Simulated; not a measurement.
Mulliken charges of `COB(F)F` from ωB97M-V/def2-TZVPP (PBE0-D4/def2-TZVP geometry).

| atom | x (Å) | y (Å) | z (Å) | charge (e) |
| --- | --- | --- | --- | --- |
| C1 | -0.803 | -0.094 | 0.714 | -0.143 |
| O2 | -0.293 | -0.345 | -0.584 | -0.274 |
| B3 | 0.930 | 0.038 | -0.966 | 0.559 |
| F4 | 1.335 | -0.232 | -2.193 | -0.238 |
| F5 | 1.769 | 0.686 | -0.165 | -0.260 |
| H6 | -1.713 | 0.500 | 0.621 | 0.125 |
| H7 | -1.050 | -1.049 | 1.181 | 0.125 |
| H8 | -0.083 | 0.439 | 1.337 | 0.107 |

**Question.** By hand: the dipole of these point charges (1 e Å = 4.8032 D).

**Answer.** Σ q r = (-0.417, -0.016, 0.451) e Å, of length 0.614 e Å = 2.95 D.

**Question.** How does the dipole of the full density compare? (An estimate is asked.)

**Answer.** Computed: (-0.276, 0.027, 0.401) e Å, 2.34 D; the point charges give 1.26 times that, at 9° from its direction.

Point charges leave out the atoms' own dipoles, such as those of lone pairs, and Mulliken's split depends on the basis, so the two needn't agree.

Wall-clock times of runs on this molecule (8 atoms): PBE0-D4/def2-TZVPP single point, 2.8 s; B97M-V/def2-TZVPP single point, 10 s; wB97M-V/def2-TZVPP single point, 11 s; PBE0-D4/def2-TZVP relaxation, 45 s; PBE0-D4/def2-TZVP vibrational analysis, 1.9 min. They ran on 2 threads (processor not recorded). The program was a development build.
